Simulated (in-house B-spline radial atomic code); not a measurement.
Successive ionisation energies of meitnerium; each step leads to the configuration of the next row (after the last: bare). NIST's values go from ground level to ground level; the uncertainty of those that are theory runs from under 0.1 % in few-electron ions to several per cent in heavy many-electron ones. Computed with a radial B-spline atomic code at the basis-set limit: non-relativistic Hartree-Fock, average of the configuration, point nuclei.

For ions that NIST doesn't list, the configuration is carried over from the isoelectronic series.

This level leaves out relativity, spin-orbit splitting included, which matters for heavy ions.

| ion | configuration | ionisation energy (eV) | tabulated value (eV) | tabulated kind | computed minus tabulated (eV) | highest orbital | largest mean radius (bohr) |
| --- | --- | --- | --- | --- | --- | --- | --- |
| Mt104+ | [He] 2s2 2p1 | 38172.5 | 49400 | tabulated theory | -11227 | 2p | 0.055977 |
| Mt105+ | [He] 2s2 | 38798.6 | 50300 | tabulated theory | -11501 | 2s | 0.055823 |
| Mt106+ | [He] 2s1 | ? | - | - | - | ? | ? |
| Mt107+ | 1s2 | ? | ? | tabulated theory | ? | ? | ? |
| Mt108+ | 1s1 | 161649.2 | 199605 | tabulated theory | -37956 | 1s | 0.013761 |

Task: Fill in the row of Mt106+.

Result: ionisation energy (eV): 39239.0; highest orbital: 2s; largest mean radius (bohr): 0.05568.

Task: Fill in the row of Mt107+.

Result: ionisation energy (eV): 159798.5; tabulated value (eV): 196392; computed minus tabulated (eV): -36594; highest orbital: 1s; largest mean radius (bohr): 0.013809.

Task: Where is the largest jump?

Result: From Mt106+ to Mt107+, by a factor of 4.07 (39239 to 159800 eV); the highest orbital goes from 2s to 1s.

Run times: 5 timed runs behind this took 0.01 to 0.03 s of wall time each (median 0.02 s), on one thread (processor not recorded).
